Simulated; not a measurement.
Results of a calculation; reference values are marked as such.
Neutral einsteinium, 99 electrons, occupied as [Rn] 5f11 7s2. Code: a radial shooting solver on a logarithmic mesh with Libxc functionals. Model: Dirac Kohn-Sham, PBEsol, spin-unpolarised, spherical densities, point nucleus; open shells fill j = l - 1/2 first.

Normalised radial functions P(r) = r R(r) (large component), r in bohr:

r,5f7/2
0.001571,0.0000
0.002163,0.0000
0.002979,0.0000
0.004102,0.0000
0.005649,0.0000
0.007842,0.0001
0.0108,0.0002
0.01487,0.0008
0.02048,0.0023
0.02821,0.0069
0.03916,0.0198
0.05392,0.0509
0.07426,0.1177
0.1023,0.2367
0.1408,0.3955
0.1955,0.5116
0.2692,0.4244
0.3708,0.0423
0.5106,-0.5099
0.7031,-0.9162
0.9683,-0.9662
1.344,-0.7422
1.851,-0.4622
2.549,-0.2443
3.511,-0.1131
4.835,-0.0452
6.711,-0.0137
9.242,-0.0031
12.73,-0.0004

5f7/2: eigenvalue -3.503 eV, 1 radial node at r = 0.381 bohr, <r> = 1.20 bohr, 90 % of the charge inside 1.96 bohr.

Run time: the calculation behind this took 0.22 s on one thread (processor not recorded).
